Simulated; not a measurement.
Species: Au4+. Configuration: [Xe] 4f14 5d7. All-electron calculation, scalar-relativistic Kohn-Sham, r2SCAN, spin-unpolarised, spherical densities, finite nucleus; meta-GGA in the generalised Kohn-Sham scheme; Fermi nuclear charge, rms radius 5.4371 fm. Program: a radial shooting solver on a logarithmic mesh with Libxc functionals.

Radial electron density D(r) = 4 pi r^2 rho(r):

```
   r/bohr * D(r) (the largest magnitude, 148, reaches the edge; | marks zero)
 0.000973 |   *
 0.001287 |     *
 0.001703 |       *
 0.002254 |           *
 0.003006 |                *
 0.003977 |                      *
 0.005263 |                             *
 0.006963 |                                   *
 0.009213 |                                       *
  0.01229 |                                        *
  0.01626 |                                     *
  0.02151 |                                   *
  0.02846 |                                      *
  0.03766 |                                               *
  0.05023 |                                                      *
  0.06646 |                                                  *
  0.08794 |                                          *
   0.1164 |                                              *
   0.1552 |                                                  *
   0.2053 |                                    *
   0.2717 |                           *
   0.3595 |                                *
   0.4756 |                          *
   0.6344 |             *
   0.8394 |        *
    1.111 |     *
    1.469 |  *
    1.944 |*
    2.593 *
    3.431 *
     4.54 *
```

D(r) has 4 maxima, at r = 0.0113, 0.0519, 0.144, 0.377 bohr, and minima at 0.0217, 0.0930, 0.265 bohr, inside which lie 1.88, 11.00, 29.94 electrons.

Time and hardware: the calculation behind this took 0.16 s (wall time) on one thread (processor not recorded).
